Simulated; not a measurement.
The oganesson ion Og1.25+, configuration [Rn] 5f14 6d10 7s2 7p(up 2.75, down 2) (fractional occupations, a model configuration).

All-electron calculation, scalar-relativistic Kohn-Sham, LDA (Slater exchange, Perdew-Wang correlation), spin-polarised, spherical densities, point nucleus. Program: a radial shooting solver on a logarithmic mesh with Libxc functionals.

Energy parts (eV):
part                       energy
total                 -1482059.64
kinetic                2152000.38
electron-nucleus      -4125662.27
Hartree                 511580.85
exchange-correlation    -19978.61

Orbitals (lengths in bohr, moments of r in powers of bohr; r(90%) holds 90 % of the orbital's charge):
| orbital | occ. | eigenvalue (eV) | <r^4> | r(90%) |
|---|---|---|---|---|
| 1s up | 1 | -225894.5 | 4.160e-08 | 0.0168 |
| 1s down | 1 | -225894.5 | 4.160e-08 | 0.0168 |
| 2s up | 1 | -47391.54 | 4.855e-06 | 0.0584 |
| 2s down | 1 | -47391.53 | 4.855e-06 | 0.0584 |
| 2p up | 3 | -33525.11 | 7.060e-06 | 0.0640 |
| 2p down | 3 | -33525.10 | 7.060e-06 | 0.0640 |
| 3s up | 1 | -12869.92 | 0.0001776 | 0.143 |
| 3s down | 1 | -12869.91 | 0.0001776 | 0.143 |
| 3p up | 3 | -9211.630 | 0.0003038 | 0.164 |
| 3p down | 3 | -9211.623 | 0.0003038 | 0.164 |
| 3d up | 5 | -7347.197 | 0.0002507 | 0.157 |
| 3d down | 5 | -7347.190 | 0.0002507 | 0.157 |
| 4s up | 1 | -3798.233 | 0.003309 | 0.295 |
| 4s down | 1 | -3798.224 | 0.003309 | 0.295 |
| 4p up | 3 | -2622.863 | 0.006041 | 0.344 |
| 4p down | 3 | -2622.854 | 0.006041 | 0.344 |
| 4d up | 5 | -1916.007 | 0.007390 | 0.363 |
| 4d down | 5 | -1915.998 | 0.007390 | 0.363 |
| 4f up | 7 | -1289.558 | 0.006486 | 0.353 |
| 4f down | 7 | -1289.550 | 0.006486 | 0.353 |
| 5s up | 1 | -1061.756 | 0.04577 | 0.567 |
| 5s down | 1 | -1061.741 | 0.04577 | 0.567 |
| 5p up | 3 | -665.2953 | 0.09197 | 0.675 |
| 5p down | 3 | -665.2793 | 0.09197 | 0.675 |
| 5d up | 5 | -402.0037 | 0.1521 | 0.768 |
| 5d down | 5 | -401.9846 | 0.1521 | 0.768 |
| 6s up | 1 | -237.9755 | 0.6813 | 1.11 |
| 6s down | 1 | -237.9382 | 0.6812 | 1.11 |
| 5f up | 7 | -165.6295 | 0.2947 | 0.909 |
| 5f down | 7 | -165.6052 | 0.2946 | 0.909 |
| 6p up | 3 | -123.0320 | 1.755 | 1.41 |
| 6p down | 3 | -122.9870 | 1.752 | 1.41 |
| 6d up | 5 | -47.1189 | 5.530 | 1.88 |
| 6d down | 5 | -47.0089 | 5.485 | 1.88 |
| 7s up | 1 | -39.6864 | 16.92 | 2.49 |
| 7s down | 1 | -39.4171 | 16.80 | 2.49 |
| 7p up | 2.75 | -17.1229 | 76.34 | 3.65 |
| 7p down | 2 | -16.7484 | 77.60 | 3.66 |

The highest occupied level is 7p down at -16.748 eV. Spin moment in Bohr magnetons: 0.75. Summed over all electrons, <r^2> = 81.48 bohr^2, which gives a Langevin (diamagnetic) susceptibility term of -64.5 x 10^-6 cm^3/mol.

Timing: the calculation behind this needed 0.96 s of wall time on one thread (processor not recorded).
